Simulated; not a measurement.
Pt43+, 35 electrons, occupied as [Ar] 3d10 4s2 4p5 (the NIST ground configuration). All-electron calculation, Dirac Kohn-Sham, PBE, spin-unpolarised, spherical densities, point nucleus; open shells are shared between the two j in proportion to 2j + 1; speed of light set to 411.108 atomic units (3 times the physical value, a model run). Program: a radial shooting solver on a logarithmic mesh with Libxc functionals.

Radial electron density D(r) = 4 pi r^2 rho(r):

```
   r/bohr * D(r) (the largest magnitude, 138, reaches the edge; | marks zero)
 0.001319 |  *
 0.001487 |  *
 0.001676 |   *
  0.00189 |    *
 0.002131 |     *
 0.002403 |      *
 0.002709 |        *
 0.003055 |          *
 0.003444 |            *
 0.003883 |              *
 0.004378 |                *
 0.004936 |                   *
 0.005566 |                      *
 0.006275 |                         *
 0.007075 |                            *
 0.007978 |                               *
 0.008995 |                                  *
  0.01014 |                                     *
  0.01143 |                                      *
  0.01289 |                                       *
  0.01454 |                                       *
  0.01639 |                                       *
  0.01848 |                                      *
  0.02083 |                                     *
  0.02349 |                                    *
  0.02649 |                                    *
   0.0301 |                                     *
  0.03394 |                                        *
  0.03827 |                                            *
  0.04315 |                                                *
  0.04865 |                                                    *
  0.05485 |                                                      *
  0.06185 |                                                      *
  0.06973 |                                                   *
  0.07862 |                                               *
  0.08864 |                                           *
  0.09995 |                                         *
   0.1127 |                                          *
   0.1271 |                                             *
   0.1433 |                                                *
   0.1615 |                                                *
   0.1821 |                                           *
   0.2053 |                                   *
   0.2315 |                          *
    0.261 |                  *
   0.2943 |             *
   0.3318 |            *
   0.3741 |           *
   0.4218 |         *
   0.4756 |       *
   0.5363 |   *
   0.6046 | *
   0.6817 |*
   0.7686 *
   0.8667 *
   0.9771 *
    1.102 *
    1.242 *
```

D(r) has 3 maxima, at r = 0.0142, 0.0575, 0.153 bohr, and minima at 0.0248, 0.102 bohr, inside which lie 1.94, 11.22 electrons.

The run behind this took 0.1 s (wall time) on one thread (processor not recorded).
